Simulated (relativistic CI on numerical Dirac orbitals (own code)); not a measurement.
Computed by Dirac-Coulomb-Breit CI, orbitals from a KLI potential per configuration, model QED (radiative potential, 1s self-energy scaled to tabulated hydrogen-like ionisation energies), unscaled Slater integrals (own radial code, finite nucleus).

CI space (outside the closed core [Ar]): 3d10 4s, 3d10 4p, 3d10 4d, 3d10 4f, 3d10 5s, 3d10 5p, 3d10 5d, 3d10 5f, 3d10 5g, 3d10 6s, 3d9 4s2, 3d10 6p, 3d10 6d, 3d10 6f, 3d9 4s 4p, 3d10 7s, 3d9 4s 4d, 3d10 8s, 3d9 4s 4f, 3d9 4s 5s, 3d9 4s 5p, 3d9 4s 5d, 3d9 4s 5f. Double excitations out of closed p, d and f shells are left out; levels of such configurations are missing from the list, as are those of other unlisted configurations, and high levels can miss mixing partners.

At this charge energies of transitions that change n are usually good to better than 1 %, and those within a shell (Δn = 0) to a few per cent.

Outline of the computed level scheme of Ra LX. Lowest level of each configuration: 3d10 4s 2S_1/2 at 0.00 eV; 3d10 4p 2P°_1/2 at 134.61 eV; 3d10 4d 2D_3/2 at 587.10 eV; 3d10 4f 2F°_5/2 at 848.58 eV; 3d10 5s 2S_1/2 at 1605.08 eV; 3d10 5p 2P°_1/2 at 1671.17 eV; 3d10 5d 2D_3/2 at 1887.42 eV; 3d10 5f 2F°_5/2 at 2006.61 eV; 3d10 5g 2G_7/2 at 2065.73 eV.

Some strong electric-dipole decays among the lowest 16 levels: 3d10 5g 2G_9/2 → 3d10 4f 2F°_7/2 (6.1e+13 s⁻¹); 3d10 5g 2G_7/2 → 3d10 4f 2F°_5/2 (6.0e+13 s⁻¹); 3d10 5f 2F°_7/2 → 3d10 4d 2D_5/2 (3.4e+13 s⁻¹); 3d10 5f 2F°_5/2 → 3d10 4d 2D_3/2 (3.1e+13 s⁻¹); 3d10 5s 2S_1/2 → 3d10 4p 2P°_3/2 (2.1e+13 s⁻¹); 3d10 5d 2D_5/2 → 3d10 4p 2P°_3/2 (1.7e+13 s⁻¹); 3d10 5p 2P°_1/2 → 3d10 4s 2S_1/2 (1.4e+13 s⁻¹); 3d10 5p 2P°_1/2 → 3d10 4d 2D_3/2 (1.1e+13 s⁻¹).

LS names give the leading component of a level, which can be under half, so a name can repeat, a term be missing and a line seem to break the LS rules.

Timing: the calculation behind this took 1.1 s of wall time on one thread of Arm Neoverse V2. The host was shared with other jobs.
